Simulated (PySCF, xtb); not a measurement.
C₃H₇BO₂, SMILES OCB1CCO1.

GFN2-xTB run with xtb at its own geometry gives an orbital gap of 5.11 eV and a dipole moment of 3.18 D.

Geometry optimised at B3LYP-D3(BJ)/def2-SVP. The structure was generated by enumeration, and PubChem lists no compound with its InChIKey, so it may never have been made. The values are those of a single conformer.

**Question.** What does PBE0/def2-TZVP run with PySCF give? (An estimate is asked for; the answer gives what the named calculation found.)

**Answer.** gap 7.76 eV (levels -7.54 and 0.22 eV), dipole 2.91 D.
